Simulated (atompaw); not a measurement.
Pseudopotential generation for silver: PAW (atompaw), PBE, scalar-relativistic.

```
Element                 : Ag
Generator               : atompaw 4.2.0.5
Type                    : PAW
Functional              : PBE
Relativity              : scalar-relativistic
Frozen core             : [Ar] 3d10
Valence charge          : 19
Reference configuration : 4s2 4p6 4d8 5s0 5p0 (charge +3)
Partial waves           : 4s (bound): rc 1.05 bohr; 5s (bound, empty): rc 1.80 bohr; 4p (bound): rc 1.10 bohr; 5p (bound, empty): rc 1.80 bohr; 4d (bound): rc 1.80 bohr; 4d channel at -1.95 Ry: rc 1.80 bohr
Local potential         : bessel scheme, radius 1.20 bohr
Core correction         : smooth core density matched at 1.80 bohr
Augmentation charge     : sinc compensation charge, radius 1.35 bohr; PAW radius 1.80 bohr; waves and projectors: custom polynom2 7 10 vanderbiltortho
```

All-electron outer shells of the reference configuration (PBE, scalar-relativistic, ld1.x):

| shell | level (eV) | outermost node (bohr) | outermost maximum (bohr) |
| --- | --- | --- | --- |
| 3d | -398.03 | – | 0.27 |
| 4s | -133.70 | 0.44 | 0.82 |
| 4p | -96.84 | 0.44 | 0.87 |
| 4d | -43.74 | 0.43 | 1.01 |
| 5s | -31.44 | 1.08 | 2.09 |
| 5p | -23.71 | 1.20 | 2.43 |

(1) Estimate the cutoffs (Ry, on a coarse ladder) from which the occupation-weighted sum of valence levels, in a spherical-Bessel basis at the reference potential, stays within 10 and 1 mRy of its value at 400 Ry.

(2) What does a ghost test show?

(3) Is the overlap operator S = 1 + Σ q|β⟩⟨β| positive definite (Bessel basis up to 400 Ry)?

(4) Which valence shell sets the plane-wave cutoff?

Results:

(1) over 300 Ry and over 300 Ry.

(2) No extra level below or beside the all-electron valence levels (s, p, d, f tested).

(3) Yes: its lowest eigenvalue is 0.60 (p channel).

(4) 4p: its level needs over 300 Ry to come within 1 mRy, against 45 Ry for 4s.

Time and hardware: the atompaw run behind this took 1.9 s on one thread (processor not recorded).
